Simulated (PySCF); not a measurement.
Molecule: `InChI=1S/C3H5.C2H3.Ga.2H/c1-2-3-1;1-2;;;/h1H,2-3H2;1H,2H2;;;/q;;-1;;`.

Atom-mapped SMILES (the numbers label the heavy atoms): `[CH2:1]=[CH:2][GaH2-:3][CH:4]1[CH2:5][CH2:6]1`. Each H is labelled by its parent atom. Ha(C1) is cis to Ga3; Ha(C5), Ha(C6) are cis to Ga3 on the ring; Hb(C1) is trans to Ga3; Hb(C5), Hb(C6) are trans to Ga3 on the ring.

Geometry PBE0-D3(BJ)/def2-SVP throughout; GIAO in PySCF 2.14.0 with density-fitted response routines, gas phase, one conformer, non-relativistic; equivalent atoms averaged; basis pcSseg-1.

For orientation, BP86 gives these shifts δ (against TMS, GaH4- at the same level): C5/C6 4.2, C4 -1.2, Ga3 185.0, H(C2) 7.35, Hb(C1) 6.06, Ha(C1) 5.65, H(Ga3) 3.51, Ha(C5)/Ha(C6) -0.05, Hb(C5)/Hb(C6) 0.04 ppm.

A run gave: C5/C6 4.1, C4 -1.5, Ga3 186.0, H(C2) 7.36, Hb(C1) 6.09, Ha(C1) 5.67, H(Ga3) 3.45, Ha(C5)/Ha(C6) -0.07, Hb(C5)/Hb(C6) 0.06 ppm (shifts δ (against TMS, GaH4- at the same level)).

Problem. Which functional was used in that run?
A. PBE0
B. PBE
C. OPBE
D. LDA
E. KT3

Solution. B. Ga3 tells them apart best: PBE gives 186.0, LDA gives 210.4, OPBE gives 163.4, PBE0 gives 169.0, KT3 gives 162.8 ppm.

Wall-clock times with 16 atoms in the input: LDA/pcSseg-1 NMR shielding, 19 s; PBE/pcSseg-1 NMR shielding, 25 s; BP86/pcSseg-1 NMR shielding, 29 s; OPBE/pcSseg-1 NMR shielding, 29 s; PBE0/pcSseg-1 NMR shielding, 33 s; KT3/pcSseg-1 NMR shielding, 48 s. They ran on one thread (processor not recorded). Each time covers all that its run computed.
